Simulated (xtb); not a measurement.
xtb input:

```bash
xtb mol.xyz --gfnff --opt tight --chrg 0 --uhf 1
```
mol.xyz:
```
2

Ca    -0.00000000    -0.00000000    -0.60863799
F      0.00000000     0.00000000     1.35252886
```

Q: Which total energy does the run end on?

A: -0.18285 Eh (GFN-FF).
